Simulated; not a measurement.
Results of a calculation; reference values are marked as such.
Kinetic energies: the exact non-interacting value of the Kohn-Sham orbitals and orbital-free approximations, in hartree. Species: Mt4+ [Rn] 5f14 6d5; Ag46+ 1s1. Code: a radial shooting solver on a logarithmic mesh with Libxc functionals. Model: non-relativistic Kohn-Sham, PBE, spin-polarised, spherical densities, point nucleus. Every spin shell is full or empty, so the densities are truly spherical. Functionals are evaluated on that one density, not self-consistently.

| functional | Mt4+ | Ag46+ |
|---|---|---|
| exact | 38379.8 | 1104.19 |
| Thomas-Fermi | 36781 | 1013.4 |
| von Weizsacker | 12240 | 1104.2 |
| TF + vW | 49022 | 2117.6 |
| TF + vW/9 | 38141 | 1136.1 |
| TF + vW/5 | 39229 | 1234.2 |
| LC94 | 38397 | 1130.3 |
| APBEK | 38401 | 1128.5 |
| revAPBEK | 38446 | 1138.4 |
| Perdew 92 | 38144 | 1136.3 |
| Thakkar | 38053 | 1132.4 |
| Pearson | 38095 | 1079.7 |
| LKT | 43823 | 1797.5 |
| PG1 | 42611 | 1716.9 |
| Ernzerhof | 38210 | 1180.0 |

Time and hardware: of two timed runs behind this, the shorter took 0.06 s of wall time and the longer 0.38 s, on one thread (processor not recorded).
